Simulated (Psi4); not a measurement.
AlCl, singlet, at a GFN2-xTB geometry (such geometries of metal compounds can be far from the true shape).

The Psi4 input:
```
memory 2 GB

molecule {
0 1
Al   -0.00000000   -0.00000000   -1.15413952
Cl    0.00000000    0.00000000    0.88257728
}

set {
  basis cc-pvdz
  freeze_core true
  mp2_type conv
  scf_type pk
  puream true
  d_convergence 1e-8
}

energy('mp2')
print_variables()
```

Problem. Estimate the MP2 correlation energy that MP2/cc-pVDZ (Psi4) returns for this input.

Solution. -0.1786 Eh

Problem. Predict the number of basis functions from MP2/cc-pVDZ.

Solution. 36

Problem. Give the total energy at the level MP2/cc-pVDZ.

Solution. -1403.315978 Ry
